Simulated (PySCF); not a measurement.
**Substituent chemical shifts**

Parent skeleton `[CH3:1][N:2]([CH3:3])[SiH3:4]`; one hydrogen on atom 1 is replaced by X. Hydrogens on one atom are averaged.

Non-relativistic Hamiltonian, no solvent model, one averaged value for each set of equivalent atoms, one computed conformer. σ from GIAO-PBE0/pcSseg-1; geometry: PBE0-D3(BJ)/def2-SVP; PySCF 2.14.0 with density-fitted response routines.

References, each an isolated molecule treated in the same way: TMS for ¹³C (σ = 184.41 ppm), ²⁹Si (σ = 351.99 ppm), ¹H (σ = 31.27 ppm); NH3 for ¹⁵N (σ = 265.67 ppm).

Parent (X = H): C1 40.7, N2 6.7, C3 40.7, Si4 -41.9, H(C1) 2.47, H(C3) 2.47, H(Si4) 4.61 ppm. Effects are Δδ = δ(X) − δ(H), positive for deshielding.

Problem. Order these by the shift of H(C3), most shielded first.
A. X = isopropenyl
B. X = tBu
C. X = CH2CN
D. X = propynyl

Solution. A (-0.18 ppm), D (+0.07 ppm), B (+0.23 ppm), C (+0.46 ppm).

Problem. Order these by the shift of N2, most shielded first.
A. X = 4-pyridyl
B. X = tBu
C. X = propynyl
D. X = CF3
E. X = CH2CN

Solution. D (+2.5 ppm), A (+7.5 ppm), B (+9.5 ppm), C (+13.7 ppm), E (+17.4 ppm).

Experimental scales use liquid or dissolved standards, which lie at an offset from isolated NH3 (liquid NH3: subtract about 20 ppm). Unscaled 15N shifts of sp2 nitrogen come out 20 to 40 ppm too high even then.

Run times: 7 timed runs behind this (PBE0/pcSseg-1 NMR shielding; inputs of 13 to 25 atoms) took 8.4 to 51 s of wall time each (median 21 s), on one thread of Arm Neoverse V1 or Arm Neoverse V2. The hosts were shared with other jobs.
